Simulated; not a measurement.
The numbers below are computed, except where a source is named.
Q: The mean radii <r> (bohr) of the occupied orbitals of an atom or ion are listed with their occupations. Code: a radial shooting solver on a logarithmic mesh with Libxc functionals. Model: Dirac Kohn-Sham, PBEsol, spin-unpolarised, spherical densities, finite nucleus; Fermi nuclear charge, rms radius of each element as measured or else 0.836 A^(1/3) + 0.57 fm.

orbital  occ.      <r>
1s1/2       2  0.01144
2s1/2       2  0.04706
2p1/2       2  0.03733
2p3/2       4  0.04918
3s1/2       2   0.1234
3p1/2       2   0.1149
3p3/2       4   0.1361
3d3/2       4   0.1165
3d5/2       6   0.1225
4s1/2       2   0.2657
4p1/2       2   0.2620
4p3/2       4   0.3019
4d3/2       4   0.2947
4d5/2       6   0.3059
4f5/2       6   0.2873
4f7/2       8   0.2926
5s1/2       2   0.5360
5p1/2       2   0.5498
5p3/2       4   0.6330
5d3/2       4   0.6868
5d5/2       6   0.7148
6s1/2       2    1.176
6p1/2       2    1.301
6p3/2       4    1.583
5f5/2       6   0.9755
5f7/2       8    1.011
7s1/2       2    3.173

Name the element and its charge. Open shells, if any, are shared by 2j + 1.

A: Z = 103, lawrencium, charge +1: Lr+ in [Rn] 5f14 7s2. The 1s radius gives Z: for a bare nucleus <r> = (2 gamma + 1)/(2Z) with gamma = sqrt(1 - (Z/c)^2), 0.01126 bohr for Z = 103, and screening makes it slightly larger (0.01144 here). The occupations add up to 102, and the charge is Z minus that.

Time and hardware: the run behind this took 0.23 s on one thread (processor not recorded).
